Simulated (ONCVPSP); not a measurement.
# Am: one change to an ONCV potential, before and after

ONCVPSP 4.0.1 input, shortened (lines: element, Z, core and valence counts, functional; n l f; lmax; l rc ep ncon nbas qcut; lloc lpopt rc5 dvloc0; l nproj debl; icmod fcfact rcfact), Wu-Cohen, fully relativistic:

```
  Am 95.00   14    3  -118130      upf
    1    0    2.00
    2    0    2.00
    2    1    6.00
    3    0    2.00
    3    1    6.00
    3    2   10.00
    4    0    2.00
    4    1    6.00
    4    2   10.00
    4    3   14.00
    5    0    2.00
    5    1    6.00
    5    2   10.00
    5    3    6.00
    6    0    2.00
    6    1    6.00
    6    2    1.00
    2
    0    1.95    0.00    4    8    5.30
    1    2.50    0.00    4    7    6.10
    2    4.00    0.00    3    8    4.20
    4    5    1.50    0.00
    0    2    1.70
    1    3    2.20
    2    3    2.00
    0    0.00    0.00
```

Open shells are filled in proportion to 2j + 1.

In the s channel the program set the typed energies aside and used -2.479, 0.250 Ha.

Change: local potential polynomial inside 1.50 bohr (lpopt 5, dvloc0 6 Ha).

Cutoffs: the cutoffs (Ha) at which the residual kinetic energy of the hardest occupied pseudo-wave falls to 1 and 0.1 mHa per electron; they do not see the model core or the augmentation charge, which bear on the density cutoff. Errors are all-electron minus pseudo energies relative to the spin-unpolarised reference configuration.

**Question.** What does the change do?

**Answer.** The potential gets neither clearly harder nor softer (12 Ha and 18 Ha → 12 Ha and 18 Ha); the lowest positive-energy flag moves from s at 8.0 eV to s at 120.6 eV; the errors of the 4 common tests hardly move; neither file shows a bound ghost.

```tsv
quantity	base	changed
cutoff, loose	12 Ha	12 Ha
cutoff, tight	18 Ha	18 Ha
bound ghosts	none	none
GHOST(+) flags under 300 eV	s at 8.0 eV, d5/2 at 179.8 eV, p3/2 at 185.9 eV, d3/2 at 217.9 eV, p1/2 at 222.5 eV	s at 120.6 eV, d3/2 at 247.5 eV
error for 6s2 6p6 6d1 7s2, meV [ΔE -19.66 eV]	+76	+73
error for 6s2 6p6 6d1 7s1, meV [ΔE -12.58 eV]	+25	+24
error for 6s2 6p6 6d0, meV [ΔE 18.59 eV]	-13	-13
error for 6s2 6p5 6d1 7s2, meV [ΔE 11.37 eV]	+30	+27
s: phases at 1.98 bohr within 0.05 rad from the reference energy up to (Ha; the scan ends near 5)	to the end of the scan	4.3
p3/2: phases at 2.54 bohr within 0.05 rad from the reference energy up to (Ha; the scan ends near 5)	to the end of the scan	to the end of the scan
p1/2: phases at 2.54 bohr within 0.05 rad from the reference energy up to (Ha; the scan ends near 5)	to the end of the scan	to the end of the scan
d5/2: phases at 4.06 bohr within 0.05 rad from the reference energy up to (Ha; the scan ends near 5)	4.4	4.4
d3/2: phases at 4.06 bohr within 0.05 rad from the reference energy up to (Ha; the scan ends near 5)	4.3	4.3
```

The phases are scanned on a grid, which can step over a narrow ghost, so a range of agreement may be shorter than given.

Cost: two timed runs behind this needed 16 s of wall time each, on one thread (processor not recorded).
